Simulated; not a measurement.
Consider the redistribution: `C[SiH](F)SS` + `CB(C)N=C=O` → `C[SiH](F)N=C=O` + `CB(C)SS`.

Computed with an electronic-structure code on PBE0-D4/def2-TZVP structures; ΔE is electronic, products minus reactants. CBS: MP2 limit from def2 TZ/QZ plus the TZ coupled-cluster correction, frozen cores. Functionals use def2-TZVPP. One conformer a species, not always the lowest. Close contacts that the SMILES don't draw, and that count in the energies: S···B 2.08 Å in `CB(C)SS`.

CCSD(T)/CBS gives +16.4 kJ/mol.

**Question.** Another level gave +19.5 kJ/mol. Which?
A. CAM-B3LYP/def2-TZVPP
B. MP2/def2-TZVPP
C. B2PLYP/def2-TZVPP
D. r2SCAN0/def2-TZVPP

**Answer.** D. r2SCAN0 19.5, MP2/def2-TZVPP 2.5, CAM-B3LYP 33.6, B2PLYP 24.9 kJ/mol.

Largest T1 diagnostic among the species: 0.014.

The D4 term adds −4.8 kJ/mol with B3LYP and −2.2 kJ/mol with PBE0; it sums over pairs of atoms, weighted by their polarisabilities, and B3LYP, whose exchange is more repulsive, gets the larger term. Leaving LDA and LC-ωPBE aside and taking each functional with its dispersion term where it has one, the values, not all of them listed here, spread over 22.0 kJ/mol, from PBE-QIDH to BHLYP-D4. LDA lies −10.1 kJ/mol from PBE without D4.

CCSD(T)/CBS has its own doubt, a few kJ/mol and more with outer-core shells, so smaller differences from it don't rank the levels.

B3LYP here is the variant with VWN-RPA as its local correlation; programs differ in this.

Wall times of runs on species here (10 to 12 atoms): LC-wPBE/def2-TZVPP single point (3 runs), 2.3 to 4.7 s each; BHLYP-D4/def2-TZVPP single point (4 runs), 2.7 to 6 s each; PBE0-D4/def2-TZVP relaxation (4 runs), 32 to 67 s each; CCSD(T)/def2-TZVPP single point (4 runs), 2 to 3.4 min each. They ran on 4 threads of various AMD EPYC, Arm Neoverse and Intel Xeon processors. The hosts were shared with other jobs. The program was a development build.
